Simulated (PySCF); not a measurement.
Isomers of CH5BN2. All species are isolated molecules in the gas phase. One relaxed conformer stands for each flexible species; it need not be the lowest. Strings in code marks are SMILES.

These are PySCF with B3LYP-D3(BJ)/def2-TZVP values and carry that method's errors. B3LYP has the VWN-RPA correlation part, as in Gaussian. Delta-SCF ions had no search for a lower state. 

```csv
species,LUMO (eV),vertical ionisation energy (Delta-SCF) (eV),HOMO (eV)
"`B=C(N)N` (N–C–N–H torsion -64°, N–C–N–H torsion -64°)",-1.75,7.25,-4.85
"`N=BCN` (N–B–C–N torsion 0°, B–C–N–H torsion -58°)",0.16,9.46,-6.82
"`B(N)N=C` (C–N–B–N torsion -91°, N–B–N–H torsion -173°)",___,8.94,-6.58
`[H]/N=B/NC` (C–N–B–N torsion 81°),0.22,___,-6.60
"`[H]/N=C/NB` (H–B–N–C torsion 0°, B–N–C–N torsion 0°)",___,___,-7.65
"`N(=B)CN` (B–N–C–N torsion -12°, N–C–N–H torsion -177°)",0.28,9.27,___
"`[H]/N=C(\B)N` (H–B–C–N torsion -122°, N–C–N–H torsion 7°)",-2.19,9.38,-6.95
"`C(/BN)=N/[H]` (N–C–B–N torsion -180°, C–B–N–H torsion 0°)",-1.52,9.57,___
```

Some entries are withheld; supply them.


- `B(N)N=C` (C–N–B–N torsion -91°, N–B–N–H torsion -173°), LUMO (eV): -0.79
- `[H]/N=B/NC` (C–N–B–N torsion 81°), vertical ionisation energy (Delta-SCF) (eV): 9.03
- `[H]/N=C/NB` (H–B–N–C torsion 0°, B–N–C–N torsion 0°), LUMO (eV): -1.22
- `[H]/N=C/NB` (H–B–N–C torsion 0°, B–N–C–N torsion 0°), vertical ionisation energy (Delta-SCF) (eV): 10.27
- `N(=B)CN` (B–N–C–N torsion -12°, N–C–N–H torsion -177°), HOMO (eV): -6.74
- `C(/BN)=N/[H]` (N–C–B–N torsion -180°, C–B–N–H torsion 0°), HOMO (eV): -6.92
